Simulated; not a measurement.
Values are calculated unless marked as measured or tabulated.
Isoelectronic series with 69 electrons, all held in the configuration [Xe] 4f13 6s2, which need not be the ground one along the series. Code: a radial shooting solver on a logarithmic mesh with Libxc functionals. Model: scalar-relativistic Kohn-Sham, PBE, spin-unpolarised, spherical densities, finite nucleus; Fermi nuclear charge, rms radius of each element as measured or else 0.836 A^(1/3) + 0.57 fm. Total energies (hartree) and orbital eigenvalues (hartree):

ion,E (hartree),4f,6s,5p,5s
Tm,-13566.0063,-0.11386,-0.14241,-0.98880,-1.96102
Ir8+,-17803.9787,-7.56502,-3.58050,-6.68593,-8.44101
At16+,-22763.8078,-20.03179,-9.51082,-15.72109,-18.61451
Np24+,-28507.6111,-36.80094,-17.75049,-27.75932,-32.26335
Md32+,-35124.6244,-57.68487,-28.38186,-42.78457,-49.60983
Mt40+,-42741.5610,-82.59919,-41.60277,-60.85191,-71.07517

Estimate the row of Ts48+.

Answer. E (hartree) -51544.1502; 4f -111.4944; 6s -57.73289; 5p -82.05332; 5s -97.31666.

Time and hardware: 7 timed runs behind this needed 0.18 to 0.48 s of wall time each (median 0.19 s), on one thread (processor not recorded).
